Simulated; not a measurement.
The gradient vanishes at this geometry of [TaF4]− (point group D4h).

```xyz
5

Ta    -0.0001     0.0000     0.0000
F      0.5526     0.9401     1.5669
F      1.6579    -0.9461    -0.0173
F     -1.6584     0.9457     0.0177
F     -0.5521    -0.9397    -1.5674
```
Charge -1, spin multiplicity 1.

**Question.** Is this stationary point a minimum or a saddle point for PBE0/def2-TZVPD with def2 ECPs, unrestricted? Give the evidence from the Hessian.

**Answer.** Minimum. Vibrational wavenumbers (cm⁻¹): 71, 122, 181, 181, 264, 584 (the lowest ones). No other multiplicity that converged ends lower. At this point <S²> = 0.00. Spin–orbit coupling is left out, which matters for heavy atoms.
